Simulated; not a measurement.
Reactions of BrClF₂Ge, SMILES `[F][Ge]([F])([Cl])[Br]`.

Isolated molecules relaxed with PBE0-D4/def2-TZVP; ΔE leaves out vibrations. CCSD(T)/CBS is the MP2 limit (def2-TZVPP, def2-QZVPP) plus CCSD(T) − MP2 in def2-TZVPP, frozen cores. This one scheme is used for every species, atoms too. DFT in def2-TZVPP. No spin–orbit coupling; open shells (•) take unrestricted orbitals. Spin–orbit coupling would lower the free atoms: a little for Cl, F; clearly for Br, Ge. For Br, Ge, Sc outer-core shells are correlated without core-valence functions, so the limit isn't a true one: a few kJ/mol of doubt a bond, and 10 to 20 or more in all where bonds break to atoms. Scalar relativity is left out up to krypton. Each species was taken in one conformer, which may not be the lowest.

```json
{"reaction": "`[F][Ge]([F])([Cl])[Br]` + HCl → `[F][Ge]([F])([Cl])[Cl]` + HBr", "B97M-V (kJ/mol)": "3", "CCSD(T)/CBS(def2) (kJ/mol)": "8"}
{"reaction": "`[F][Ge]([F])([Cl])[Br]` + CH₄ → `[CH3][Ge]([F])([F])[Br]` + HCl", "B97M-V (kJ/mol)": "66", "CCSD(T)/CBS(def2) (kJ/mol)": "51"}
{"reaction": "`[F][Ge]([F])([Cl])[Br]` + HBr → `[F][Ge]([F])([Br])[Br]` + HCl", "B97M-V (kJ/mol)": "-3", "CCSD(T)/CBS(def2) (kJ/mol)": "-8"}
{"reaction": "`[F][Ge]([F])([Cl])[Br]` → Br• + Cl• + 2 F• + Ge•", "B97M-V (kJ/mol)": "1634", "CCSD(T)/CBS(def2) (kJ/mol)": "1627"}
{"reaction": "`[F][Ge]([F])([Cl])[Br]` → `[Cl][Ge][Br]` + F₂", "B97M-V (kJ/mol)": "695", "CCSD(T)/CBS(def2) (kJ/mol)": "700"}
{"reaction": "`[F][Ge]([F])([Cl])[Br]` → Cl• + `[F][Ge]([F])[Br]`•", "B97M-V (kJ/mol)": "403", "CCSD(T)/CBS(def2) (kJ/mol)": "410"}
{"reaction": "`[F][Ge]([F])([Cl])[Br]` → Br• + `[F][Ge]([F])[Cl]`•", "B97M-V (kJ/mol)": "351", "CCSD(T)/CBS(def2) (kJ/mol)": "373"}
{"reaction": "`[F][Ge]([F])([Cl])[Br]` + `N#C[Si](N)(N)Cl` → `N#[C][Ge]([F])([F])[Cl]` + `N[Si](N)(Cl)Br`", "B97M-V (kJ/mol)": "25", "CCSD(T)/CBS(def2) (kJ/mol)": "19"}
{"reaction": "`[F][Ge]([F])([Cl])[Br]` + H₂ → `[F][GeH]([Cl])[Br]` + H–F", "B97M-V (kJ/mol)": "42", "CCSD(T)/CBS(def2) (kJ/mol)": "30"}
{"reaction": "`[F][Ge]([F])([Cl])[Br]` + `[CH3][Sc]([CH3])[CH3]` → `[CH3][Ge]([F])([F])[Br]` + `[CH3][Sc]([CH3])[Cl]`", "B97M-V (kJ/mol)": "-197", "CCSD(T)/CBS(def2) (kJ/mol)": "-203"}
```

Largest T1 diagnostic: 0.014, for `[F][Ge]([F])[Cl]`•.

Wall-clock times of runs on species here (2 to 13 atoms): PBE0-D4/def2-TZVPP single point (19 runs), 0.05 to 6.5 s each; B97M-V/def2-TZVPP single point (19 runs), 0.15 to 16 s each; PBE0-D4/def2-TZVP relaxation (19 runs), 0.15 s to 1.9 min each; PBE0-D4/def2-TZVP vibrational analysis (19 runs), 0.15 s to 4.7 min each. They ran on 2 to 4 threads of various AMD EPYC, Arm Neoverse and Intel Xeon processors (where recorded). Some hosts were shared, and the program was a development build.
